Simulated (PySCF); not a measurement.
Geometries of 3 isomers of C4H9I, from PySCF 2.14.0, PBE0-D3(BJ)/def2-SVP geometry optimisation, gas phase, def2 core potentials past Kr. One conformer each, no zero-point energy, no frequencies.

Problem. Which is lowest in electronic energy at this level?
A.
```xyz
14
angstrom
C     -1.989   -0.169   -0.270
C     -0.525   -0.503   -0.512
C      0.424    0.353    0.323
C      1.871    0.000    0.061
I      3.251    1.191    1.223
H     -2.205    0.883   -0.516
H     -2.652   -0.798   -0.883
H     -2.265   -0.323    0.786
H     -0.286   -0.374   -1.582
H     -0.345   -1.570   -0.290
H      0.255    1.420    0.101
H      0.197    0.222    1.395
H      2.102   -1.040    0.326
H      2.160    0.171   -0.984
```
B.
```xyz
14
angstrom
C     -0.003   -1.429   -0.292
C     -0.036    0.091   -0.370
C     -1.345    0.645    0.194
C      1.119    0.742    0.373
I      3.067    0.331   -0.477
H     -0.842   -1.868   -0.853
H     -0.084   -1.769    0.754
H      0.932   -1.833   -0.708
H      0.033    0.390   -1.431
H     -2.208    0.215   -0.337
H     -1.401    1.740    0.097
H     -1.454    0.394    1.262
H      1.047    1.837    0.364
H      1.183    0.397    1.415
```
C.
```xyz
14
angstrom
C     -0.221    1.303   -0.429
C     -0.018   -0.001    0.321
C      1.364   -0.580    0.083
C     -1.113   -1.006    0.012
I     -0.161    0.469    2.487
H     -1.202    1.749   -0.213
H     -0.170    1.097   -1.513
H      0.559    2.038   -0.185
H      2.156    0.137    0.344
H      1.524   -1.502    0.659
H      1.465   -0.825   -0.989
H     -2.112   -0.595    0.216
H     -0.991   -1.931    0.592
H     -1.061   -1.265   -1.060
```

Solution. C. That is t-butyl iodide, `CC(C)(C)I`, 2.5 kcal/mol below the next.

```json
{"SMILES": "CC(C)(C)I", "atoms numbered as above": "[CH3:1][C:2]([CH3:3])([CH3:4])[I:5]", "E (Eh)": "-455.26937", "relative (kcal/mol)": "0.0", "relative (kJ/mol)": "0.0", "dipole (D)": "2.34"}
{"SMILES": "CC(C)CI", "atoms numbered as above": "[CH3:1][CH:2]([CH3:3])[CH2:4][I:5]", "E (Eh)": "-455.26531", "relative (kcal/mol)": "2.5", "relative (kJ/mol)": "10.7", "dipole (D)": "2.02"}
{"SMILES": "CCCCI", "atoms numbered as above": "[CH3:1][CH2:2][CH2:3][CH2:4][I:5]", "E (Eh)": "-455.26340", "relative (kcal/mol)": "3.7", "relative (kJ/mol)": "15.7", "dipole (D)": "2.12"}
```

Time and hardware: 3 timed runs behind this (PBE0-D3(BJ)/def2-SVP geometry optimisation; inputs of 14 atoms) took 36 to 78 s of wall time each, on one thread of various Arm Neoverse processors. The hosts were shared with other jobs.
